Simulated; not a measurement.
`C[O][Sb]([F])[F]` + H₂ → `C[O][SbH][F]` + H–F at 600 K and 1 bar (hydrogenolysis of the Sb–F bond).

Isolated molecules relaxed with PBE0-D4/def2-TZVP; ΔE leaves out vibrations. CCSD(T)/CBS is the MP2 limit (def2-TZVPP, def2-QZVPP) plus CCSD(T) − MP2 in def2-TZVPP, frozen cores. This one scheme is used for every species. Elements past krypton have def2 core potentials. For Sb outer-core shells are correlated without core-valence functions, which leaves a few kJ/mol of doubt a bond. One conformer a species, not always the lowest.

```tsv
species	CCSD(T)/CBS energy (Eh)	H − E (kJ/mol)	S (J/(mol·K))
`C[O][Sb]([F])[F]`	-554.71002	175.2	440.4
H₂	-1.17544	43.9	150.8
`C[O][SbH][F]`	-455.46005	182.3	406.1
H–F	-100.39570	42.3	194.0
```

H − E and S are ideal-gas, rigid-rotor, harmonic terms from PBE0-D4/def2-TZVP, for one conformer and one mirror image of each species. For small species the MP2-based limit differs from directly extrapolated CCSD(T) by up to some mEh (0.8 for H₂); such offsets cancel only in part. 1 Eh = 2625.50 kJ/mol, R = 8.31446 J/(mol·K).

**Question.** By hand: ΔE, ΔH, ΔS and ΔG.

**Answer.** ΔE = (-455.46005) + (-100.39570) − (-554.71002) − (-1.17544) = 0.02971 Eh = 78.0 kJ/mol. Δ(H − E) = 182.3 + 42.3 − 175.2 − 43.9 = 5.5, so ΔH = 83.5 kJ/mol. ΔS = 406.1 + 194.0 − 440.4 − 150.8 = 8.9 J/(mol·K). ΔG = 83.5 − 600 × (8.9)/1000 = 78.2 kJ/mol.

**Question.** By hand: the equilibrium constant, and the temperature at which ΔG would vanish if ΔH and ΔS stayed fixed.

**Answer.** log₁₀ K = −ΔG/(RT ln 10) = -6.8. ΔG = 0 at ΔH/ΔS = 9382 K, far beyond where these terms or the molecules hold.

The number of gas molecules stays the same, so ΔS is small and ΔH decides. A doubt of 5 kJ/mol in ΔE shifts log₁₀ K by 0.4 here. Other conformers and mirror images would add mixing entropy, several J/(mol·K) or more a flexible species. Modes under 60 cm⁻¹, often nearly free rotors, make the harmonic entropy too high. These are equilibria of isolated gas molecules and say nothing of rates. Largest T1 diagnostic: 0.015 (customary marks: 0.02 for closed shells, 0.045 for open ones).

Wall-clock times of runs on species here (2 to 8 atoms): CCSD(T)/def2-QZVPP single point (2 runs), 0.15 to 0.75 s each on 2 threads; PBE0-D4/def2-TZVPP single point (4 runs), 0.05 to 2.6 s each on 2 to 4 threads; PBE0-D4/def2-TZVP relaxation (4 runs), 0.15 to 45 s each on 2 to 4 threads; MP2/def2-QZVPP single point (2 runs), 6 to 18 s each on 2 to 4 threads; PBE0-D4/def2-TZVP vibrational analysis (4 runs), 0.15 s to 1.7 min each on 2 to 4 threads; CCSD(T)/def2-TZVPP single point (4 runs), 0.1 s to 2 min each on 2 to 4 threads. The processor was AMD EPYC 9R45 (where recorded). Some hosts were shared with other jobs. The program was a development build.
